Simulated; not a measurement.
Results of a calculation; reference values are marked as such.
All-electron atom: Es XXII in [Kr] 4d10 4f14 5s1 5p6 5d10 5f1 (not the ground configuration).

Code: a radial shooting solver on a logarithmic mesh with Libxc functionals. Model: scalar-relativistic Kohn-Sham, r2SCAN, spin-polarised, spherical densities, finite nucleus; open shells are filled with parallel spins first (spin-orbit coupling, left out, can overturn this in heavy ions); meta-GGA in the generalised Kohn-Sham scheme; Fermi nuclear charge, rms radius 5.85 fm (estimated from 0.836 A^(1/3) + 0.57 fm).

Energy parts (Ry):
total: -67279.3789
kinetic: 81816.8953
electron-nucleus: -169968.3733
Hartree: 21913.5992
exchange-correlation: -1041.5001

Orbitals (lengths in bohr, moments of r in powers of bohr; <r^-3> diverges for s and p1/2; r(90%) holds 90 % of the orbital's charge):
orbital,occ.,eigenvalue (Ry),<r^2>,r(90%),<r^-3>
1s up,1,-10262.39,0.0002114,0.0228,-
1s down,1,-10262.36,0.0002114,0.0228,-
2s up,1,-2006.755,0.003124,0.0802,-
2s down,1,-2006.733,0.003124,0.0802,-
2p up,3,-1627.271,0.002917,0.0799,65370
2p down,3,-1627.249,0.002917,0.0799,65370
3s up,1,-546.0784,0.02002,0.194,-
3s down,1,-546.0271,0.02002,0.194,-
3p up,3,-442.1793,0.02216,0.207,16370
3p down,3,-442.1258,0.02216,0.207,16370
3d up,5,-361.8115,0.01860,0.195,1686
3d down,5,-361.7622,0.01860,0.195,1686
4s up,1,-171.2350,0.09060,0.405,-
4s down,1,-171.1751,0.09059,0.405,-
4p up,3,-137.2017,0.1077,0.444,4505
4p down,3,-137.1470,0.1076,0.444,4504
4d up,5,-106.3707,0.1162,0.469,430.8
4d down,5,-106.3048,0.1161,0.468,430.9
4f up,7,-75.15549,0.1095,0.471,99.45
4f down,7,-75.07572,0.1093,0.470,99.52
5s up,1,-64.90452,0.3583,0.794,-
5s down,0,-64.62454,0.3587,0.795,-
5p up,3,-53.56397,0.4432,0.886,1244
5p down,3,-53.30290,0.4442,0.887,1239
5d up,5,-42.27417,0.5439,0.990,110.5
5d down,5,-42.03999,0.5455,0.991,109.8
6s up,0,-32.19388,1.160,1.41,-
6s down,0,-32.03216,1.161,1.41,-
5f up,1,-31.04491,0.7000,1.14,21.50
5f down,0,-30.82783,0.7026,1.14,21.36
6p up,0,-27.75790,1.437,1.57,446.5
6p down,0,-27.58547,1.442,1.58,447.2
6d up,0,-23.13745,1.813,1.77,39.97
6d down,0,-22.97469,1.827,1.78,39.71
6f up,0,-18.49947,2.393,2.05,8.327
6f down,0,-18.36893,2.423,2.06,8.197

The highest occupied level is 5f up at -422.39 eV. The configuration is held as typed, so some empty levels lie below it. Summed over all electrons, <r^2> = 13.07 bohr^2, which gives a Langevin (diamagnetic) susceptibility term of -10.4 x 10^-6 cm^3/mol. The electron density at the nucleus is 1.253e+07 e/bohr^3 (large components only). The density falls to 0.001 e/bohr^3 at r = 1.73 bohr. The spin density at the nucleus is 15802 e/bohr^3 (1s 64, 2s 22, 3s 3, 4s 40, 5s 15673).

The calculation behind this took 0.37 s of wall time on one thread (processor not recorded).
